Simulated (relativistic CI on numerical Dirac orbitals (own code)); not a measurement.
## Inner-shell lines of Sm XLI

Calculated at this level of theory: Dirac-Coulomb-Breit CI, KLI orbitals optimised for each configuration, model QED (radiative potential, 1s self-energy scaled to tabulated hydrogen-like ionisation energies), unscaled Slater integrals (own radial code, finite nucleus).

Configuration list (outside the closed core 2s2 2p6 3s2 3p6): 1s2.3d4, 1s.3d4.4p. Levels of other configurations are missing.

The table holds the strongest lines. The upper levels have an inner-shell vacancy. Auger decay, open to those above the ionisation limit, is not computed, and radiative decays to configurations outside the model are missing too. Absolute energies can be off by a few tenths of a per cent, so close lines can change order. LS names give the leading component, which can be well under half, for lower levels too. Brackets number the levels in order of energy.

```tsv
λ (Å)	Upper	Lower	A (s⁻¹)	gA (s⁻¹)
0.262015	1s.3d4.4p 3G°_5 [117]	1s2.3d4 3F_4 [3]	4.92e+14	5.41e+15
0.262011	1s.3d4.4p 3F°_4 [126]	1s2.3d4 5D_3 [5]	6.93e+14	6.24e+15
0.262006	1s.3d4.4p 5F°_5 [175]	1s2.3d4 5D_4 [7]	7.10e+14	7.81e+15
0.262004	1s.3d4.4p 3H°_5 [196]	1s2.3d4 3H_5 [10]	5.92e+14	6.51e+15
0.262003	1s.3d4.4p 3H°_4 [188]	1s2.3d4 5D_3 [9]	7.01e+14	6.31e+15
0.262001	1s.3d4.4p 3H°_6 [210]	1s2.3d4 3H_6 [11]	5.25e+14	6.83e+15
0.262	1s.3d4.4p 3I°_6 [200]	1s2.3d4 3H_5 [10]	6.72e+14	8.74e+15
0.261999	1s.3d4.4p 3I°_7 [211]	1s2.3d4 3H_6 [11]	6.94e+14	1.04e+16
0.261998	1s.3d4.4p 3H°_5 [240]	1s2.3d4 3G_4 [13]	6.93e+14	7.62e+15
0.261997	1s.3d4.4p 3F°_4 [246]	1s2.3d4 3F_3 [14]	5.94e+14	5.34e+15
0.261996	1s.3d4.4p 3G°_5 [291]	1s2.3d4 1G_4 [19]	7.10e+14	7.81e+15
0.261996	1s.3d4.4p 3G°_5 [270]	1s2.3d4 3F_4 [17]	7.08e+14	7.78e+15
0.261993	1s.3d4.4p 3G°_4 [245]	1s2.3d4 3G_4 [13]	6.04e+14	5.44e+15
0.261986	1s.3d4.4p 3H°_6 [317]	1s2.3d4 1I_6 [22]	4.32e+14	5.61e+15
0.261986	1s.3d4.4p 3I°_7 [318]	1s2.3d4 1I_6 [22]	6.87e+14	1.03e+16
0.261985	1s.3d4.4p 3F°_4 [340]	1s2.3d4 1F_3 [26]	6.80e+14	6.12e+15
0.261981	1s.3d4.4p 3G°_5 [380]	1s2.3d4 3F_4 [32]	6.99e+14	7.69e+15
0.26198	1s.3d4.4p 1H°_5 [363]	1s2.3d4 1G_4 [30]	7.01e+14	7.71e+15
0.261977	1s.3d4.4p 3G°_5 [323]	1s2.3d4 1I_6 [22]	6.55e+14	7.20e+15
0.261969	1s.3d4.4p 3F°_4 [384]	1s2.3d4 3F_4 [32]	6.82e+14	6.14e+15
```

The run behind this took 0.67 s of wall time on one thread (processor not recorded).
